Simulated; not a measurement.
Consider the redistribution: `CC(=O)[O][Ge]([F])([F])[F]` + `[NH2][GeH3]` → `[NH2][Ge]([F])([F])[F]` + `CC(=O)[O][GeH3]`.

Program: an electronic-structure code. Geometries: PBE0-D4/def2-TZVP. ΔE: electronic, gas phase. CBS: MP2 limit from def2 TZ/QZ plus the TZ coupled-cluster correction, frozen cores. DFT in def2-TZVPP. For Ge outer-core shells are correlated without core-valence functions, which leaves a few kJ/mol of doubt a bond. Scalar relativity is left out up to krypton. One conformer a species, not always the lowest. Close contacts that the SMILES don't draw, and that count in the energies: Ge···O 2.15 Å in `CC(=O)[O][Ge]([F])([F])[F]`.

```json
{"level": "BHLYP-D4", "ΔE (eV)": "-0.44"}
{"level": "BHLYP", "ΔE (eV)": "-0.44"}
{"level": "HF/def2-SVP", "ΔE (eV)": "-0.65"}
{"level": "CCSD(T)/def2-TZVPP", "ΔE (eV)": "-0.31"}
```

Problem. What does CCSD(T)/CBS give? (Estimate.)

Solution. The calculation gave: -0.36 eV. The listed levels differ from it by -0.08, -0.08, -0.29, 0.05 eV.

Problem. What do rigid-rotor, harmonic-oscillator terms from PBE0-D4/def2-TZVP frequencies (298.15 K, 1 bar) make of the CCSD(T)/CBS value? (Best estimate.)

Solution. The calculation gave: ΔZPE = 0.00 eV, ΔH = -0.36 eV, ΔS = 12 J/(mol·K), ΔG = -0.40 eV.

Largest T1 diagnostic among the species: 0.014.

Leaving LDA and LC-ωPBE aside and taking each functional with its dispersion term where it has one, the values, not all of them listed here, spread over 0.16 eV, from BHLYP-D4 to r2SCAN-D4. LDA lies +0.08 eV from PBE without D4. In def2-TZVPP, CCSD(T) changes the Hartree–Fock value by +0.20 eV (the triples alone add +0.04 eV) and MP2 changes it by +0.19 eV.

CCSD(T)/CBS has its own doubt, a few kJ/mol and more with outer-core shells, so smaller differences from it don't rank the levels.

Wall times of runs on species here (7 to 11 atoms): PBE0-D4/def2-TZVPP single point (4 runs), 1.4 to 7 s each on 2 to 4 threads, plus one NVIDIA H100 GPU for one of the runs; PBE0-D4/def2-TZVP vibrational analysis (4 runs), 38 s to 3.2 min each on 2 to 4 threads, plus one NVIDIA H100 GPU for one of the runs. They ran on AMD EPYC 7R13 or Arm Neoverse V1 (where recorded). Some hosts and some GPUs were shared, so the times are rough. The program was a development build.
